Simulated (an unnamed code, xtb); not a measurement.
Species: CuBr (charge 0, singlet). SMILES: [Cu][Br]

Atoms: Cu1, Br2. Bonds: Cu1-Br2.

Optimised bond lengths (Å) and angles (degrees) at several levels: GFN-FF with xtb; GFN1-xTB with xtb; GFN2-xTB with xtb; HF/def2-TZVP with the unnamed code; r2SCAN/def2-TZVP with the unnamed code.

| coordinate | GFN-FF | GFN1-xTB | GFN2-xTB | HF/def2-TZVP | r2SCAN/def2-TZVP |
|---|---|---|---|---|---|
| Cu1-Br2 | 2.286 | 2.194 | 2.173 | (withheld) | 2.185 |

Q: Complete the blanks.

A: 
- Cu1-Br2, HF/def2-TZVP: 2.310
